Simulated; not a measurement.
A set of 12 reactions (hydrogen abstraction), with CCSD(T)/CBS values in kJ/mol:

```json
{"reaction": "`C[O][AlH][Cl]` + `[SiH3]`• → `C[O][Al][Cl]`• + SiH₄", "ΔE": "-30.2"}
{"reaction": "`[CH3][AlH][CH3]` + `[OH]`• → `[CH2][AlH][CH3]`• + H₂O", "ΔE": "-91.3"}
{"reaction": "`O[SiH](O)S[SiH3]` + F• → `O[SiH](O)S[SiH2]`• + H–F", "ΔE": "-196.8"}
{"reaction": "`C[CH2][AlH][CH3]` + F• → `C[CH2][Al][CH3]`• + H–F", "ΔE": "-222.1"}
{"reaction": "`C[CH2][MgH]` + H• → `C[CH2][Mg]`• + H₂", "ΔE": "-147.4"}
{"reaction": "`[SH][GeH2][Cl]` + `F[C](F)F`• → `[SH][GeH][Cl]`• + `FC(F)F`", "ΔE": "-112.2"}
{"reaction": "`[SH][GeH2][Cl]` + F• → `[SH][GeH][Cl]`• + H–F", "ΔE": "-229.2"}
{"reaction": "`FC(F)I` + Cl• → `F[C](F)I`• + HCl", "ΔE": "-4.3"}
{"reaction": "`[SiH3][SeH]` + `F[C](F)F`• → `[SiH2][SeH]`• + `FC(F)F`", "ΔE": "-82.3"}
{"reaction": "`[SiH3][SeH]` + F• → `[SiH2][SeH]`• + H–F", "ΔE": "-199.3"}
{"reaction": "`C[CH2][AlH][CH3]` + `[CH3]`• → `C[CH2][Al][CH3]`• + CH₄", "ΔE": "-98.5"}
{"reaction": "`[SiH3][SeH]` + `[OH]`• → `[SiH2][SeH]`• + H₂O", "ΔE": "-132.9"}
```

Calculated with an electronic-structure code (gas phase, PBE0-D4/def2-TZVP geometries, no zero-point term in ΔE). CCSD(T)/CBS adds triple-zeta CCSD(T) − MP2 to the extrapolated MP2 energy (def2 sets, frozen cores). This one scheme is used for every species, atoms too. DFT in def2-TZVPP. B3LYP here is the variant with VWN-RPA as its local correlation; programs differ in this. No spin–orbit coupling; open shells (•) take unrestricted orbitals. Spin–orbit coupling would lower the free atoms: a little for Cl, F. Elements past krypton have def2 core potentials. Bonds to Ge, I, Mg, Se are less sure, by a few kJ/mol each and by 10 to 20 or more in all where they break to atoms, as the def2 sets lack core-valence functions. Scalar relativity is left out up to krypton. One conformer a species, not always the lowest.

(1) Give the mean, mean absolute and largest difference (level minus CCSD(T)/CBS, kJ/mol) for: PBE-D4, r2SCAN-D4, ωB97X-V, ωB97M-V, PBE, PBE0, B3LYP, HF/def2-TZVPP, SCS-MP2/def2-TZVPP, CCSD(T)/def2-TZVPP, HF/def2-QZVPP, MP2/def2-QZVPP, HF/CBS(def2), MP2/CBS(def2). (Estimate.)

The largest T1 diagnostic in the set is 0.015, for `[SiH3]`• (customary mark 0.045).

CCSD(T)/CBS is a level of theory with its own doubt, and the functionals carry their triple-zeta basis error, so these figures describe this set and don't rank the functionals.

## Answers

(1) Computed: 
| level | mean | mean absolute | largest |
| --- | --- | --- | --- |
| PBE-D4 | -16.5 | 16.8 | -30.8 |
| r2SCAN-D4 | -3.5 | 6.1 | -24.1 |
| ωB97X-V | 9.0 | 10.1 | 19.5 |
| ωB97M-V | 5.1 | 7.7 | 18.4 |
| PBE | -16.4 | 16.5 | -31.8 |
| PBE0 | -2.1 | 4.8 | -14.3 |
| B3LYP | -0.8 | 6.5 | -19.6 |
| HF/def2-TZVPP | 56.2 | 56.2 | 109.0 |
| SCS-MP2/def2-TZVPP | 2.7 | 5.1 | 11.6 |
| CCSD(T)/def2-TZVPP | 5.0 | 6.8 | 12.9 |
| HF/def2-QZVPP | 55.5 | 55.5 | 107.8 |
| MP2/def2-QZVPP | -11.7 | 11.8 | -25.8 |
| HF/CBS(def2) | 55.4 | 55.5 | 107.6 |
| MP2/CBS(def2) | -13.6 | 14.5 | -30.6 |

Wall times of runs on species here (2 to 13 atoms): PBE-D4/def2-TZVPP single point (27 runs), 0.1 to 11 s each on 2 to 4 threads; r2SCAN-D4/def2-TZVPP single point (27 runs), 0.2 to 17 s each on 2 to 4 threads; wB97X-V/def2-TZVPP single point (27 runs), 0.15 to 29 s each on 2 to 4 threads; wB97M-V/def2-TZVPP single point (27 runs), 0.15 to 40 s each on 2 to 4 threads; MP2/def2-QZVPP single point (16 runs), 6.5 to 34 s each on 2 to 4 threads, plus one NVIDIA H100 GPU for one of the runs; PBE0-D4/def2-TZVP vibrational analysis (26 runs), 0.15 s to 2.9 min each on 2 to 4 threads. They ran on various AMD EPYC, Arm Neoverse and Intel Xeon processors (where recorded). Some hosts and some GPUs were shared, so the times are rough. The program was a development build.
